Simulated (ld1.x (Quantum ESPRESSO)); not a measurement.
## Building the RRKJ potential for niobium (LDA (PZ), scalar-relativistic).

ld1.x (Quantum ESPRESSO) 7.5 input, shortened:

```
&input
   title='Nb', zed=41., rel=1, dft='PZ', iswitch=3,
   config='[Kr] 4d4 5s0 5p0'
 /
 &inputp
   pseudotype=2, tm=.false., lloc=0,
   nlcc=.false.
 /
3
4P  2  1   6.00   0.00  2.00  2.00  0.0
4D  3  2   4.00   0.00  2.35  2.35  0.0
5S  1  0   0.00   0.00  2.90  2.90  0.0
 &test
   configts(1)='4p6 4d4 5s0 5p0'
 /
```

Q: Does the generator finish with these settings?

A: Yes, a potential is produced.

Q: Estimate the cutoffs (Ry, on a coarse ladder) from which the occupation-weighted sum of valence levels, in a spherical-Bessel basis at the reference potential, stays within 10 and 1 mRy of its value at 400 Ry.

A: 25 Ry and 30 Ry.

Q: What does a ghost test show?

A: No extra level below or beside the all-electron valence levels (p, d, s, f tested).

Q: Tests: 4p6 4d4 5s1 5p0; 4p6 4d3 5s0 5p0; 4p6 4d2 5s0 5p0; 4p6 4d5 5s0 5p0; 4p6 4d4 5s0 5p1; 4p6 4d3 5s2 5p0; 4p5 4d4 5s1 5p0. Which has the largest error in its energy relative to the reference configuration, and how large is it?

A: 4p6 4d4 5s0 5p1, with -422 meV (all-electron minus pseudo) on -3.87 eV.

The calculation behind this took 2.4 s on one thread (processor not recorded).
